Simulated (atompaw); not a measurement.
Pseudopotential generation for Pu: PAW (atompaw), PBEsol, scalar-relativistic.

```json
{"Element": "Pu", "Generator": "atompaw 4.2.0.5", "Type": "PAW", "Functional": "PBEsol", "Relativity": "scalar-relativistic", "Frozen core": "[Xe] 4f14 5d10", "Valence charge": "16", "Reference configuration": "5f6 6s2 6p6 6d0 7s2 7p0", "Partial waves": "6s (bound); 7s (bound); 6p (bound); 7p (bound, empty); 6d (bound, empty); 6d channel at 3.6 Ry; 5f (bound); 5f channel at 2.3 Ry", "Local potential": "bessel scheme, radius 3.00 bohr", "Core correction": "smooth core density matched at 1.75 bohr", "Augmentation charge": "sinc compensation charge, radius 2.55 bohr; PAW radius 3.00 bohr; waves and projectors: bloechl"}
```

Calculated quality:

```json
{
  "Cutoffs needed": "30 Ry and 35 Ry (the cutoffs (Ry, on a coarse ladder) from which the occupation-weighted sum of valence levels, in a spherical-Bessel basis at the reference potential, stays within 10 and 1 mRy of its value at 400 Ry)",
  "Ghost test": "no extra level below or beside the all-electron valence levels (s, p, d, f tested) (spherical-Bessel basis up to 400 Ry, 20 bohr box)",
  "Lowest eigenvalue of the overlap operator": "0.40 (s channel)",
  "Overlap eigenvalues printed by atompaw (projector basis)": "0.217, 0.488, 0.651, 1.28, 2.58, 4.09, 8.78, 16.5",
  "Share of each valence orbital outside the PAW sphere": "6s 0 %, 7s 78 %, 6p 4 %, 7p 96 %, 6d 57 %, 5f 5 %"
}
```

Generation and tests took about 24 s on one core of a shared server CPU.
